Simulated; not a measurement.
Reactions of Cl2H4OSi2, SMILES `[SiH3]O[SiH](Cl)Cl`.

Isolated molecules relaxed with PBE0-D4/def2-TZVP; ΔE leaves out vibrations. CCSD(T)/CBS is the MP2 limit (def2-TZVPP, def2-QZVPP) plus CCSD(T) − MP2 in def2-TZVPP, frozen cores. This one scheme is used for every species. DFT in def2-TZVPP. def2 core potentials past Kr. For Ge, Mg, Sn outer-core shells are correlated without core-valence functions, which leaves a few kJ/mol of doubt a bond. Scalar relativity is left out up to krypton. One conformer a species, not always the lowest. Close contacts that the SMILES don't draw, and that count in the energies: O···B 1.68 Å in `BCO`.

```
                                                                                   reaction  PBE0-D4 (eV)  HF/CBS(def2) (eV)
                                    `[SiH3]O[SiH](Cl)Cl` + CH₄ → `C[SiH](Cl)Cl` + `O[SiH3]`          1.19               1.45
         `[SiH3]O[SiH](Cl)Cl` + `[NH2][GeH2][Cl]` → `[Cl][GeH2][NH][SiH](Cl)Cl` + `O[SiH3]`          0.56               0.76
        `[SiH3]O[SiH](Cl)Cl` + `N#C[Si](F)(F)Cl` → `F[Si](F)(Cl)[SiH](Cl)Cl` + `N#CO[SiH3]`          2.25               2.80
`[SiH3]O[SiH](Cl)Cl` + `C=C[SiH2]S[SiH](F)F` → `C=C[SiH2]S[SiH](Cl)Cl` + `F[SiH](F)O[SiH3]`         -0.12              -0.07
                                `[SiH3]O[SiH](Cl)Cl` + `BCO` → `OCB[SiH3]` + `O[SiH](Cl)Cl`          1.11               1.23
                        `[SiH3]O[SiH](Cl)Cl` + `O=C(O)O` → `O=C(O)O[SiH3]` + `O[SiH](Cl)Cl`          0.24               0.31
                      `[SiH3]O[SiH](Cl)Cl` + `C[SiH2]N` → `C[SiH2]N[SiH3]` + `O[SiH](Cl)Cl`          0.44               0.63
               `[SiH3]O[SiH](Cl)Cl` + `C[O][Mg][OH]` → `C[O][Mg][O][SiH3]` + `O[SiH](Cl)Cl`         -0.20              -0.22
            `[SiH3]O[SiH](Cl)Cl` + `Cl[CH2][SnH3]` → `[SiH3][SnH2][CH2]Cl` + `O[SiH](Cl)Cl`          0.60               1.07
             `[SiH3]O[SiH](Cl)Cl` + `[CH3][Ge][OH]` → `[CH3][Ge][O][SiH3]` + `O[SiH](Cl)Cl`          0.05               0.05
```

Q: Give the CCSD(T)/CBS values in the same order. (Best estimate.)

A: the program gave: 1.28, 0.57, 2.65, -0.13, 1.26, 0.23, 0.49, -0.22, 0.73, 0.06 eV.

Largest T1 diagnostic: 0.014, for `O=C(O)O`.

Wall-clock times of runs on species here (5 to 13 atoms): PBE0-D4/def2-TZVPP single point (25 runs), 0.25 to 8.5 s each on 2 to 4 threads, plus one NVIDIA H100 GPU for 4 of the runs; MP2/def2-QZVPP single point (20 runs), 3.9 to 29 s each on 2 to 4 threads, plus one NVIDIA H100 GPU for 4 of the runs; PBE0-D4/def2-TZVP relaxation (25 runs), 0.85 to 70 s each on 2 to 4 threads, plus one NVIDIA H100 GPU for 4 of the runs; PBE0-D4/def2-TZVP vibrational analysis (19 runs), 1.7 s to 7.9 min each on 2 to 4 threads. They ran on various AMD EPYC, Arm Neoverse and Intel Xeon processors (where recorded). Some hosts and some GPUs were shared with other jobs. The program was a development build.
